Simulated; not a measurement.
A made-up structure of C2H6BO (charge +1), closed shell:

```xyz
10
angstrom
C -0.7915 1.5596 -0.6263
C 0.8381 -1.5619 0.6618
B -0.1061 -0.7044 -0.0709
O 0.0713 0.7748 0.0437
H -1.5895 1.1380 -1.2297
H -0.7302 2.6429 -0.5949
H 0.7688 1.1955 0.5703
H -0.8978 -1.3506 -0.6661
H 0.7858 -2.6204 0.6368
H 1.6276 -1.1826 1.2589
```

It is relaxed with PBE-D4/def2-SVP and then PBE0-D4/def2-TZVP. Atoms count as bonded within 1.22 times the sum of their covalent radii (H–H: 0.88 Å). The end point is not checked to be a true minimum.

Problem. Does its bonding change? (A judgement: the text doesn't fix the answer.)

Solution. By the calculation: No: no bond forms or breaks.

Where it ends: The first stage lowers the energy by 0.78 eV in 8 steps. It ends as C₂H₆BO ([CH2][BH][OH][CH2]), total charge +1:
```
10
angstrom
C -0.7803 1.5792 -0.6179
C 0.8778 -1.4766 0.6909
B -0.1723 -0.9003 -0.1189
O -0.0700 0.6235 -0.0623
H -1.6005 1.2481 -1.2393
H -0.4919 2.6005 -0.4121
H 0.6761 0.9186 0.5031
H -1.0753 -1.2325 -0.8036
H 0.9876 -2.5514 0.7903
H 1.6253 -0.9182 1.2535
```

Labels in which every atom is bracketed show which atoms are joined, not bond orders.

For scale, one of the runs: PBE0-D4/def2-TZVP relaxation, 160 basis functions, launched by `dft run in.yaml --threads 2 --pin off --events-out ev --progress --plain --max-ram 4352MiB`. The run took about 24 s on 2 CPU threads of an Arm Neoverse V2 (shared host).
